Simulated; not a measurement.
Neutral tennessine inside a hard spherical wall (all orbitals vanish at R), configuration held at [Rn] 5f14 6d10 7s2 7p5 and not refilled when levels cross. All-electron calculation, scalar-relativistic Kohn-Sham, PBEsol, spin-unpolarised, spherical densities, finite nucleus; Fermi nuclear charge, rms radius 6.13 fm (estimated from 0.836 A^(1/3) + 0.57 fm). Program: a radial shooting solver on a logarithmic mesh with Libxc functionals. Eigenvalues in eV, with the zero of energy where the potential of the charges vanishes at infinity; a dash marks a level that is unbound or too diffuse for the functional's potential to be trusted. A positive occupied level is held by the wall or, in an anion where self-interaction has pushed it up, behind a barrier. The pressure on the wall is -dE/dV.

R (bohr)  E (hartree)  kinetic (hartree)    e(6p)    e(6d)    e(7s)   e(7p)  e(7d, empty)  e(6f, empty)  pressure (GPa)
free      -52876.9674          73064.684  -103.13  -31.197  -24.623  -6.198             -             -               0
20        -52876.9674          73064.684  -103.13  -31.197  -24.623  -6.198             -             -        < 0.0001
12        -52876.9674          73064.684  -103.13  -31.195  -24.621  -6.197         1.336         3.456        0.000365
10        -52876.9671          73064.687  -103.11  -31.177  -24.605  -6.182         1.790         4.603         0.00772
8         -52876.9638          73064.717  -102.95  -31.022  -24.460  -6.053         2.805         6.452           0.170
6         -52876.9178          73065.027  -101.81  -29.909  -23.457  -5.067         5.961         9.915            4.26
4         -52876.1835          73068.744  -94.928  -23.466  -17.716   2.575        21.820        20.752             171
3.5       -52875.2614          73073.104  -89.944  -18.928  -13.295   9.450        34.207        27.726             528
3         -52872.9426          73083.687  -81.000  -10.734   -4.318  23.726        57.740        40.023            1900

Time and hardware: 9 timed runs behind this took 0.17 to 0.19 s of wall time each (median 0.18 s), on one thread (processor not recorded).
